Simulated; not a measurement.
Question: The berkelium ion Bk+, configuration [Hg] 5f9.5 6p5.5 7s1 (fractional occupations, a model configuration). Calculated with a radial shooting solver on a logarithmic mesh with Libxc functionals: scalar-relativistic Kohn-Sham, PBE, spin-polarised, spherical densities, finite nucleus; open shells are filled with parallel spins first (spin-orbit coupling, left out, can overturn this in heavy ions); Fermi nuclear charge, rms radius 5.82 fm (estimated from 0.836 A^(1/3) + 0.57 fm). Some entries of the table are withheld. Estimate them.

orbital  occ.  eigenvalue (eV)  <1/r> (bohr^-1)
1s up       1        -132063.8            135.3
1s down     1        -132063.8            135.3
2s up       1        -25212.35            31.93
2s down     1        -25212.32            31.93
2p up       3        -20545.96            25.86
2p down     3        -20545.93            25.86
3s up       1        -6476.793            11.71
3s down     1        -6476.255            11.71
3p up       3        -5197.051            10.02
3p down     3        -5196.482            10.02
3d up       5        -4173.312            9.236
3d down     5        -4172.862            9.237
4s up       1        -1703.700            5.128
4s down     1        -1703.342            5.128
4p up       3        -1286.386            4.448
4p down     3        -1286.085            4.448
4d up       5        -896.8201            4.016
4d down     5        -896.4851            4.016
4f up       7        -495.4598            3.677
4f down     7        -494.9348            3.677
5s up       1        -390.6878            2.351
5s down     1        -389.0177            2.356
5p up       3        -258.6637            2.010
5p down     3        -256.5138            2.015
5d up       5        -128.0161            1.680
5d down     5        -125.4262            1.685
6s up       1         -61.5677           0.9948
6s down     1         -58.8167           0.9889
6p up       3         -31.0157           0.7686
6p down   2.5         -28.7709           0.7589
5f up       7         -10.6678              (1)
7s up       1          -9.6862           0.3481
7s down     0          -8.4926           0.3424
5f down   2.5          -7.9510              (2)
6d up       0          -7.0874           0.4292
6d down     0          -5.7024           0.4126
7p up       0              (3)              (4)
7p down     0              (5)              (6)

Answer: 
(1) 5f up <1/r> (bohr^-1): 1.091
(2) 5f down <1/r> (bohr^-1): 1.077
(3) 7p up eigenvalue (eV): -5.4050
(4) 7p up <1/r> (bohr^-1): 0.2491
(5) 7p down eigenvalue (eV): -4.3427
(6) 7p down <1/r> (bohr^-1): 0.2441

Cost: the calculation behind this took 0.5 s on one thread (processor not recorded).
